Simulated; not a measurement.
A set of 12 reactions (ligand exchange), with CCSD(T)/CBS values in kJ/mol:

| reaction | ΔE |
| --- | --- |
| `C[SiH](F)[ZnH]` + `NCF` → `FC[NH][ZnH]` + `C[SiH2]F` | -21.1 |
| `[OH][GeH2][SiH3]` + `CCB(O)S` → `CCB(S)O[SiH3]` + `[OH][GeH3]` | -73.2 |
| `[OH][Mg][Br]` + CH₃OH → `C[O][Mg][OH]` + HBr | 92.5 |
| `[OH][GeH2][C]#C[SiH](O)F` + `N[SiH3]` → `O[SiH](F)N[SiH3]` + `C#[C][GeH2][OH]` | -39.1 |
| `N=[C](O)[AlH2]` + `C[SiH](O)F` → `C[SiH](F)[O][AlH2]` + `N=CO` | -170.2 |
| `C[O][AlH][BH]S` + CH₃SH → `CSBS` + `C[O][AlH2]` | -99.1 |
| `[Cl][Sn][Cl]` + `CNC` → `C[N](C)[Sn][Cl]` + HCl | 71.2 |
| `NC#[C][AlH][NH2]` + `O[SiH2][SiH3]` → `[NH2][AlH][O][SiH2][SiH3]` + `C#CN` | -88.4 |
| `B/C=C(\F)C=C` + `N[AsH2]` → `B[AsH]N` + `C=CC(=C)F` | 14.6 |
| `[SiH3]CC[SeH]` + `COB(O)F` → `COB(F)O[SiH3]` + `CC[SeH]` | -98.0 |
| `C[NH][AlH][SH]` + `NC[SiH3]` → `[SiH3]C[NH][AlH][SH]` + CH₃NH₂ | -0.6 |
| `C#C/C=C\[SiH3]` + `NC(=O)S` → `O=C(S)N[SiH3]` + `C#CC=C` | -56.2 |

Computed with an electronic-structure code on PBE0-D4/def2-TZVP structures; ΔE is electronic, products minus reactants. CCSD(T)/CBS adds triple-zeta CCSD(T) − MP2 to the extrapolated MP2 energy (def2 sets, frozen cores). This one scheme is used for every species. Double bonds are as drawn, so ΔE can hold a change between cis and trans. Functionals use def2-TZVPP. B3LYP here is the variant with VWN-RPA as its local correlation; programs differ in this. def2 core potentials past Kr. For As, Br, Ge, Mg, Se, Sn outer-core shells are correlated without core-valence functions, which leaves a few kJ/mol of doubt a bond. Scalar relativity is left out up to krypton. Each species was taken in one conformer, which may not be the lowest.

**Question.** Give the mean, mean absolute and largest difference (level minus CCSD(T)/CBS, kJ/mol) for: PBE-D4, r2SCAN-D4, ωB97X-V, PBE, r2SCAN, PBE0, B3LYP, HF/def2-TZVPP, MP2/def2-TZVPP, CCSD(T)/def2-TZVPP, MP2/def2-QZVPP, SCS-MP2/def2-QZVPP, HF/CBS(def2), MP2/CBS(def2). (Estimate.)

**Answer.** Computed: 
| level | mean | mean absolute | largest |
| --- | --- | --- | --- |
| PBE-D4 | 9.1 | 9.4 | 23.4 |
| r2SCAN-D4 | 3.4 | 4.7 | 7.4 |
| ωB97X-V | 2.8 | 3.0 | 11.9 |
| PBE | 10.7 | 10.7 | 26.2 |
| r2SCAN | 3.9 | 5.2 | 9.5 |
| PBE0 | 9.0 | 9.1 | 17.7 |
| B3LYP | 4.2 | 5.7 | 20.8 |
| HF/def2-TZVPP | 0.2 | 14.0 | 42.2 |
| MP2/def2-TZVPP | -2.7 | 4.3 | -11.1 |
| CCSD(T)/def2-TZVPP | -0.4 | 1.3 | -5.2 |
| MP2/def2-QZVPP | -2.9 | 3.9 | -11.2 |
| SCS-MP2/def2-QZVPP | -3.0 | 4.7 | -11.2 |
| HF/CBS(def2) | -1.0 | 14.7 | 42.9 |
| MP2/CBS(def2) | -2.3 | 3.2 | -11.5 |

The largest T1 diagnostic in the set is 0.017, for `C[N](C)[Sn][Cl]` (customary mark 0.02).

CCSD(T)/CBS is a level of theory with its own doubt, and the functionals carry their triple-zeta basis error, so these figures describe this set and don't rank the functionals.

Wall times of runs on species here (2 to 15 atoms): PBE-D4/def2-TZVPP single point (48 runs), 0.25 to 7.5 s each on 2 to 4 threads, plus one NVIDIA H100 GPU for 2 of the runs; r2SCAN-D4/def2-TZVPP single point (48 runs), 0.6 to 13 s each on 2 to 4 threads, plus one NVIDIA H100 GPU for 2 of the runs; wB97X-V/def2-TZVPP single point (48 runs), 0.6 to 20 s each on 2 to 4 threads, plus one NVIDIA H100 GPU for 2 of the runs; PBE0-D4/def2-TZVP relaxation (48 runs), 0.65 s to 2.7 min each on 2 to 4 threads, plus one NVIDIA H100 GPU for 2 of the runs; CCSD(T)/def2-QZVPP single point (9 runs), 0.95 s to 9.2 min each on 2 to 4 threads, plus one NVIDIA H100 GPU for one of the runs; PBE0-D4/def2-TZVP vibrational analysis (35 runs), 1.5 s to 5.3 min each on 2 to 4 threads. They ran on various AMD EPYC, Arm Neoverse and Intel Xeon processors (where recorded). Some hosts and some GPUs were shared, and the program was a development build.
